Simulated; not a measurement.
No+, configuration [Rn] 5f13 6d1 7s1 (not the ground configuration).

Method: scalar-relativistic Kohn-Sham, r2SCAN, spin-polarised, spherical densities, finite nucleus; open shells are filled with parallel spins first (spin-orbit coupling, left out, can overturn this in heavy ions); meta-GGA in the generalised Kohn-Sham scheme; Fermi nuclear charge, rms radius 5.9 fm (estimated from 0.836 A^(1/3) + 0.57 fm); computed with a radial shooting solver on a logarithmic mesh with Libxc functionals.

Energy parts (Ry):
part                        energy
total                  -73091.1074
kinetic                 90332.7614
electron-nucleus      -189010.3872
Hartree                 26728.7949
exchange-correlation    -1142.2765

Orbitals (lengths in bohr, moments of r in powers of bohr; <r^-3> diverges for s and p1/2; r(90%) holds 90 % of the orbital's charge):
1s up: occ. 1; eigenvalue (Ry) -11032.75; r(90%) 0.0218
1s down: occ. 1; eigenvalue (Ry) -11032.75; r(90%) 0.0218
2s up: occ. 1; eigenvalue (Ry) -2153.218; r(90%) 0.0765
2s down: occ. 1; eigenvalue (Ry) -2153.217; r(90%) 0.0765
2p up: occ. 3; eigenvalue (Ry) -1713.980; <r^-3> 74760; r(90%) 0.0770
2p down: occ. 3; eigenvalue (Ry) -1713.979; <r^-3> 74760; r(90%) 0.0770
3s up: occ. 1; eigenvalue (Ry) -562.7101; r(90%) 0.186
3s down: occ. 1; eigenvalue (Ry) -562.6934; r(90%) 0.186
3p up: occ. 3; eigenvalue (Ry) -443.2459; <r^-3> 18940; r(90%) 0.199
3p down: occ. 3; eigenvalue (Ry) -443.2277; <r^-3> 18940; r(90%) 0.199
3d up: occ. 5; eigenvalue (Ry) -355.5756; <r^-3> 1884; r(90%) 0.188
3d down: occ. 5; eigenvalue (Ry) -355.5609; <r^-3> 1884; r(90%) 0.188
4s up: occ. 1; eigenvalue (Ry) -152.7543; r(90%) 0.386
4s down: occ. 1; eigenvalue (Ry) -152.7453; r(90%) 0.386
4p up: occ. 3; eigenvalue (Ry) -113.8136; <r^-3> 5260; r(90%) 0.426
4p down: occ. 3; eigenvalue (Ry) -113.8079; <r^-3> 5260; r(90%) 0.426
4d up: occ. 5; eigenvalue (Ry) -80.23128; <r^-3> 487.1; r(90%) 0.450
4d down: occ. 5; eigenvalue (Ry) -80.22383; <r^-3> 487.0; r(90%) 0.450
4f up: occ. 7; eigenvalue (Ry) -46.76700; <r^-3> 112.6; r(90%) 0.451
4f down: occ. 7; eigenvalue (Ry) -46.75203; <r^-3> 112.6; r(90%) 0.451
5s up: occ. 1; eigenvalue (Ry) -36.08794; r(90%) 0.771
5s down: occ. 1; eigenvalue (Ry) -36.04242; r(90%) 0.770
5p up: occ. 3; eigenvalue (Ry) -23.61310; <r^-3> 1360; r(90%) 0.882
5p down: occ. 3; eigenvalue (Ry) -23.55287; <r^-3> 1363; r(90%) 0.882
5d up: occ. 5; eigenvalue (Ry) -11.97625; <r^-3> 107.2; r(90%) 1.04
5d down: occ. 5; eigenvalue (Ry) -11.90707; <r^-3> 107.4; r(90%) 1.04
5f up: occ. 7; eigenvalue (Ry) -1.35694; <r^-3> 13.82; r(90%) 1.62
5f down: occ. 6; eigenvalue (Ry) -1.28372; <r^-3> 13.86; r(90%) 1.61
6s up: occ. 1; eigenvalue (Ry) -5.65085; r(90%) 1.71
6s down: occ. 1; eigenvalue (Ry) -5.59231; r(90%) 1.71
6p up: occ. 3; eigenvalue (Ry) -2.74222; <r^-3> 204.6; r(90%) 2.23
6p down: occ. 3; eigenvalue (Ry) -2.67692; <r^-3> 207.3; r(90%) 2.20
6d up: occ. 1; eigenvalue (Ry) -0.57831; <r^-3> 5.484; r(90%) 4.27
6d down: occ. 0; eigenvalue (Ry) -0.44341; <r^-3> 5.967; r(90%) 4.31
7s up: occ. 1; eigenvalue (Ry) -0.84599; r(90%) 4.69
7s down: occ. 0; eigenvalue (Ry) -0.65423; r(90%) 4.87

The highest occupied level is 6d up at -7.868 eV. The configuration is held as typed, so some empty levels lie below it. The electron density at the nucleus is 1.636e+07 e/bohr^3 (large components only). Spin moment in Bohr magnetons: 3. The spin density at the nucleus is 429.1 e/bohr^3 (1s 2.0, 2s -1.1, 3s -9.9, 4s 14.7, 5s -33.0, 6s 12.8, 7s 443.5). Summed over all electrons, <r^2> = 68.57 bohr^2, which gives a Langevin (diamagnetic) susceptibility term of -54.3 x 10^-6 cm^3/mol. The density falls to 0.001 e/bohr^3 at r = 4.47 bohr.

Run on one thread of a shared host, so times are rough (Arm Neoverse V2): 0.33 s of CPU time, 0.33 s wall, 12 iterations on 2398 mesh points.
